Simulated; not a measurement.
Cartesian coordinates in Å:
```
C -1.312 0.046 -0.227
Si 0.202 1.042 0.366
B 1.898 0.434 -0.083
Al 1.085 -1.368 -0.091
H -2.053 -0.048 0.570
H -1.771 0.579 -1.064
H -1.138 -0.972 -0.614
H -0.330 2.273 1.022
H 2.992 0.827 0.162
H 0.428 -2.813 -0.041
```

Total charge 0; spin multiplicity 1.

Task: List the CAM-B3LYP/def2-TZVPP orbital energies in eV (the Gaussian-basis code of the program). (An estimate is asked.)

Result: Computed: Occupied: -1800.59, -1526.80, -279.09, -184.57, -145.20, -114.84, -100.58, -100.51, -100.44, -75.54, -75.47, -75.29, -21.93, -16.73, -14.56, -13.47, -13.24, -12.01, -11.46, -10.21, -8.08, -6.82. Lowest empty: -0.51, -0.10, 0.70, 0.97, 1.85, 2.63, 2.90, 3.21.
